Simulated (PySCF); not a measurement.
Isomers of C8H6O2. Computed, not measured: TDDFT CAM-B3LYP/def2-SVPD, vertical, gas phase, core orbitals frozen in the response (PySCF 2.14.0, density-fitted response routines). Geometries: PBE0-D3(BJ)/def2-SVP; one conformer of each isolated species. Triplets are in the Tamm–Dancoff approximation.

A. `c1coc(-c2ccoc2)c1`
B. `O=Cc1ccc(C=O)cc1`
C. `c1coc(-c2ccco2)c1`

Lowest singlet levels (six at most, fewer where fewer were computed) with oscillator strengths:

1. 335 nm (f 0.000); 330 nm (f 0.000); 268 nm (f 0.035); 250 nm (f 0.432); 190 nm (f 0.291); 190 nm (f 0.000)
2. 267 nm (f 0.586); 213 nm (f 0.000); 202 nm (f 0.000); 195 nm (f 0.024); 192 nm (f 0.008); 188 nm (f 0.000); T1 2.94 eV
3. 244 nm (f 0.374); 210 nm (f 0.035); 207 nm (f 0.003); 201 nm (f 0.254); 192 nm (f 0.010); 190 nm (f 0.011); T1 3.22 eV

Question: Which spectrum belongs to which structure?

Answer: 1 = B, 2 = C, 3 = A.
- A: S1 at 5.08 eV, HOMO→LUMO (96%); Löwdin shares by element: HOMO carbon 59% or more (atoms not listed hold the other 41%); LUMO carbon 53% or more (atoms not listed hold the other 47%); HOMO -7.20 and LUMO 0.47 eV; point group Cs.
- B: S1 at 3.70 eV, HOMO-1→LUMO (76%), HOMO-2→LUMO+2 (20%); Löwdin shares by element: HOMO carbon 69% or more (atoms not listed hold the other 31%); LUMO carbon 24% or more, oxygen 23% (atoms not listed hold the other 53%); HOMO -9.33 and LUMO -1.86 eV; point group C2h, 3 of its 6 listed states under f = 0.0005.
- C: S1 at 4.64 eV, HOMO→LUMO (98%); Löwdin shares by element: HOMO carbon 52% or more (atoms not listed hold the other 48%); LUMO carbon 47% or more (atoms not listed hold the other 53%); HOMO -6.99 and LUMO 0.17 eV; point group C2h, 3 of its 6 listed states under f = 0.0005.

Run times: 3 timed runs behind this (TDDFT CAM-B3LYP/def2-SVPD; inputs of 16 atoms) took 1.8 to 2.5 min of wall time each, on one thread of Arm Neoverse V2 (where recorded). Some hosts were shared with other jobs, which can slow a run.
